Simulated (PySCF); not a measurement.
## Worked example for 1,1,1-trifluoro-2-propanol: deprotonation at atom O3

Structure: `C[C@H](O)C(F)(F)F` (C3H5F3O). Coordinates in Å; atoms count from 1 in this order:
```
C     0.8137   -0.9745    0.4173
C     0.1985    0.0459   -0.5235
O     0.9885    1.1855   -0.6941
C    -1.2044    0.4580   -0.0765
F    -1.9973   -0.6069    0.0914
F    -1.7902    1.2642   -0.9596
F    -1.1570    1.1153    1.0961
H     0.1995   -1.8831    0.4843
H     1.8090   -1.2496    0.0425
H     0.9254   -0.5604    1.4317
H     0.0740   -0.3930   -1.5268
H     1.1406    1.5965    0.1652
```

These are calculated values, ωB97X-D3(BJ)/ma-def2-TZVP in PySCF (grid level 2) at geometries from PBE0-D3(BJ)/ma-def2-SVP. ωB97X-D3(BJ) is ωB97X-V with D3(BJ) in place of VV10. Zero-point and thermal terms (298.15 K, 1 bar) come from unscaled PBE0-D3(BJ)/ma-def2-SVP harmonic frequencies, with soft modes damped to free rotors in the entropy.

Step: `C[C@H](O)C(F)(F)F` → `C[C@H]([O-])C(F)(F)F` + H⁺.

```tsv
species	charge	multiplicity	E / Eh
C[C@H](O)C(F)(F)F	0	1	-492.399427
C[C@H]([O-])C(F)(F)F	-1	1	-491.808720
```

Thermal terms, products less reactant: Δ(H − E) = -34.44 kJ/mol, Δ(G − E) = -65.45 kJ/mol (the bare proton has no electronic energy, H = 5/2 RT). 1 Eh = 2625.50 kJ/mol.

Question: What are ΔE, ΔH and ΔG of this step?

Answer: ΔE = 0.590707 Eh = 1550.90 kJ/mol; ΔH = 1516.5 kJ/mol; ΔG = 1485.5 kJ/mol, all in the gas phase at 298.15 K and 1 bar. The digits show the arithmetic; the method itself can be off by 10 kJ/mol or more.

Note: C1, C2 are not listed: the run failed or kept an imaginary mode, or the ion rearranged or equalled another.

Time and hardware: 3 timed runs behind this (inputs of 11 to 12 atoms) needed 16 s to 15 min of wall time each, on one thread of Arm Neoverse V1. The hosts were shared with other jobs, which can slow a run.
